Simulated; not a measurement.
Values are calculated unless marked as measured or tabulated.
Species: Db IV. Configuration: [Rn] 5f14 6d1.5 7d0.5 (fractional occupations, a model configuration). Code: a radial shooting solver on a logarithmic mesh with Libxc functionals. Model: Dirac Kohn-Sham, AM05, spin-unpolarised, spherical densities, point nucleus; open shells fill j = l - 1/2 first.

Unscreened Slater integrals over Kohn-Sham orbitals (hartree). Large and small components are both included. Empty in this configuration: 7s1/2.

integral,value
"F0(7d3/2,7d3/2)",0.18701
"F2(7d3/2,7d3/2)",0.10299
"F0(7d3/2,6d3/2)",0.23378
"F2(7d3/2,6d3/2)",0.063806
"G0(7d3/2,6d3/2)",0.014772
"G2(7d3/2,6d3/2)",0.020136
"F0(7d3/2,5f7/2)",0.25025
"F2(7d3/2,5f7/2)",0.033070
"G3(7d3/2,5f7/2)",0.0098137
"G5(7d3/2,5f7/2)",0.0079234
"F0(7d3/2,5f5/2)",0.25061
"F2(7d3/2,5f5/2)",0.032150
"G1(7d3/2,5f5/2)",0.010214
"G3(7d3/2,5f5/2)",0.0093237
"F0(7d3/2,7s1/2)",0.22390
"G2(7d3/2,7s1/2)",0.025660
"F0(6d3/2,6d3/2)",0.45960
"F2(6d3/2,6d3/2)",0.24717
"F0(6d3/2,5f7/2)",0.56714
"F2(6d3/2,5f7/2)",0.18040
"G3(6d3/2,5f7/2)",0.068411
"G5(6d3/2,5f7/2)",0.052831
"F0(6d3/2,5f5/2)",0.56922
"F2(6d3/2,5f5/2)",0.17587
"G1(6d3/2,5f5/2)",0.077978
"G3(6d3/2,5f5/2)",0.063628
"F0(6d3/2,7s1/2)",0.38455
"G2(6d3/2,7s1/2)",0.13559
"F0(5f7/2,5f7/2)",0.99703
"F2(5f7/2,5f7/2)",0.49899
"F4(5f7/2,5f7/2)",0.32822
"F6(5f7/2,5f7/2)",0.24204
"F0(5f7/2,5f5/2)",1.0107
"F2(5f7/2,5f5/2)",0.50590
"F4(5f7/2,5f5/2)",0.33292
"G2(5f7/2,5f5/2)",0.50477
"G4(5f7/2,5f5/2)",0.33231
"G6(5f7/2,5f5/2)",0.24517
"F0(5f7/2,7s1/2)",0.43616
"G3(5f7/2,7s1/2)",0.024868
"F0(5f5/2,5f5/2)",1.0250
"F2(5f5/2,5f5/2)",0.51359
"F4(5f5/2,5f5/2)",0.33828
"F0(5f5/2,7s1/2)",0.43729
"G3(5f5/2,7s1/2)",0.023799
"F0(7s1/2,7s1/2)",0.34566

Run time: the calculation behind this took 0.36 s (wall time) on one thread (processor not recorded).
